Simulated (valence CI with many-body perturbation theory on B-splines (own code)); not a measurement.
Values are calculated unless marked as measured or tabulated.
# Bh⁷⁶⁺: magnetic and hyperfine properties of the levels

Method: configuration interaction combined with many-body perturbation theory (CI+MBPT): three valence electrons over a frozen Dirac-Fock core [Ar] 3d10, a basis of 11 s, 11 p, 9 d, 7 f, 5 g, 2 h, 1 i functions for each j, with the one-electron correlation potential Σ1 (screened to all orders), the two-electron term Σ2, the three-electron term Σ3, Breit, model QED; selected single and double excitations, second order for the rest (own B-spline code, finite nucleus).

The last digits are not significant, and no measured levels were compared; by estimate large intervals hold to a few tenths of a per cent, small ones and those within an open d or f shell to about a per cent.

A/g_I is the dipole constant over the nuclear g factor μ/I (μ in nuclear magnetons, uniformly magnetised nucleus), B/Q the quadrupole constant per barn. Both hold the static response of the core; the bare values leave it out. Large factors of s and p1/2 electrons are usually good to 5 to 10 %; those of open d and f shells near neutrality can be off by tens of per cent, and small factors of p3/2, d and f electrons come from cancelling terms and can be off by a factor of two or in sign, in half-filled shells by more. B is blank for J = 1/2, where it vanishes, and for nearly pure S terms. Energies count from the lowest level.

Levels are named by their leading jj configuration (3d3/2^4 stands for four electrons in 3d with j = 3/2), which in mixed levels can hold well under half, so a name can repeat and another be missing. Letters in brackets count levels of one name in rising energy.

```tsv
Level	E (eV)	g	A/g_I (MHz)	A/g_I bare	B/Q (MHz/b)	B/Q bare
(4s^2 4p1/2) J=1/2	0.0	0.646	6170000	6030000		
(4s 4p1/2^2) J=1/2	196.0	2.030	1.52e+07	1.48e+07		
(4s^2 4p3/2) J=3/2	736.6	1.321	259000	249000	603000	589000
(4s 4p1/2 4p3/2) J=3/2 [a]	907.6	1.613	2830000	2760000	495000	484000
(4s 4p1/2 4p3/2) J=5/2	922.8	1.324	4410000	4300000	542000	530000
(4s 4p1/2 4p3/2) J=3/2 [b]	941.5	1.014	509000	495000	276000	270000
(4s 4p1/2 4p3/2) J=1/2	944.5	1.301	-6650000	-6500000		
(4s^2 4d3/2) J=3/2	1024.7	0.797	96900	98500	118000	117000
(4p1/2^2 4p3/2) J=3/2	1136.5	1.305	326000	314000	567000	554000
(4s^2 4d5/2) J=5/2	1159.6	1.190	72900	73200	109000	107000
(4s 4p1/2 4d3/2) J=3/2 [a]	1180.9	0.514	-1130000	-1100000	110000	109000
(4s 4p1/2 4d3/2) J=5/2	1195.7	1.008	4330000	4230000	82900	82600
(4s 4p1/2 4d3/2) J=1/2	1217.7	0.423	-6880000	-6710000		
(4s 4p1/2 4d3/2) J=3/2 [b]	1222.4	1.233	4050000	3960000	75300	74200
(4s 4p1/2 4d5/2) J=5/2 [a]	1332.4	1.352	1300000	1270000	104000	102000
(4s 4p1/2 4d5/2) J=7/2	1344.6	1.228	3060000	2980000	57200	56200
(4s 4p1/2 4d5/2) J=5/2 [b]	1354.3	1.032	42500	45000	106000	104000
(4s 4p1/2 4d5/2) J=3/2	1356.7	1.119	-4100000	-4000000	55600	54600
(4p1/2^2 4d3/2) J=3/2	1404.5	0.781	132000	130000	114000	112000
(4s^2 4f5/2) J=5/2	1447.9	0.846	21500	25000	36600	32900
(4s^2 4f7/2) J=7/2	1492.7	1.133	45200	46200	39000	32900
(4p1/2^2 4d5/2) J=5/2	1553.9	1.185	-6800	-1660	90900	89000
(4s 4p1/2 4f5/2) J=5/2 [a]	1618.5	0.703	-814000	-791000	33000	29500
(4s 4p1/2 4f5/2) J=7/2	1631.4	0.989	3030000	2960000	-5660	-8340
(4s 4p1/2 4f5/2) J=5/2 [b]	1637.4	1.092	2140000	2090000	49000	46100
(4s 4p1/2 4f5/2) J=3/2	1639.3	0.656	-4200000	-4090000	909	-679
(4s 4p3/2^2) J=5/2	1654.0	1.406	3130000	3050000	74800	73000
(4s 4p1/2 4f7/2) J=7/2 [a]	1666.4	1.220	650000	637000	29900	23900
(4s 4p1/2 4f7/2) J=9/2	1679.3	1.176	2380000	2330000	-18700	-23700
(4s 4p3/2^2) J=1/2	1680.3	1.960	1.52e+07	1.48e+07		
(4s 4p1/2 4f7/2) J=7/2 [b]	1683.4	1.050	95600	96500	67300	61300
(4s 4p3/2^2) J=3/2	1685.8	1.182	-2740000	-2680000	-49800	-48900
(4s 4p1/2 4f7/2) J=5/2	1686.1	1.066	-2900000	-2830000	6100	1960
(4p1/2^2 4f5/2) J=5/2	1838.8	0.853	71700	71300	10400	7370
(4p1/2 4p3/2^2) J=3/2	1865.1	1.447	-855000	-839000	15400	15100
(4p1/2 4p3/2^2) J=5/2	1867.9	1.171	1500000	1460000	17700	17300
(4p1/2 4p3/2^2) J=1/2	1881.0	0.654	6240000	6080000		
(4p1/2^2 4f7/2) J=7/2	1887.6	1.132	12100	16400	8150	2540
(4s 4p3/2 4d3/2) J=3/2 [a]	1932.1	1.266	1490000	1460000	2150	1260
(4s 4p3/2 4d3/2) J=1/2 [a]	1932.6	2.195	6960000	6780000
```

The calculation behind this took 97 s (wall time) on one thread of Arm Neoverse V2. The host was shared, so the time is rough.
